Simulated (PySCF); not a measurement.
C2Cl3 (SMILES Cl[C]=C(Cl)Cl), doublet, at a GFN2-xTB geometry.

Input for PySCF:
```python
from pyscf import gto, scf, dft

mol = gto.Mole()
mol.atom = '''
    Cl    2.35678761   -0.31883422    0.01950333
    C     0.77529472   -0.67694562    0.18027512
    C    -0.39193325   -0.13280407    0.05323237
    Cl   -0.62979944    1.56052421   -0.45358792
    Cl   -1.86229222   -0.95589598    0.35167018
'''
mol.basis = 'sto-3g'
mol.spin = 1
mol.verbose = 4
mol.build()

mf = dft.UKS(mol)
mf.xc = 'wb97x'
mf = mf.density_fit(auxbasis='def2-universal-jkfit')
mf.kernel()
```

Problem. Give the number of basis functions at the level PySCF with DF-WB97X/STO-3G.

Solution. 37

Problem. Give the dipole moment at the level DF-WB97X/STO-3G.

Solution. 1.33 D

Problem. Predict the Mulliken (on the basis functions themselves) charges in atom order from DF-WB97X/STO-3G.

Solution. Cl1 0.04, C2 0.05, C3 0.02, Cl4 -0.07, Cl5 -0.03

Problem. What is the computed HOMO energy (DF-WB97X/STO-3G)?

Solution. -8.56 eV

Problem. What is the computed total energy (DF-WB97X/STO-3G)?

Solution. -1440.710003 Ha

Problem. Estimate the <S^2> that DF-WB97X/STO-3G returns for this input.

Solution. 0.773

These values belong to the state on which the SCF converged, which isn't shown to be the lowest.
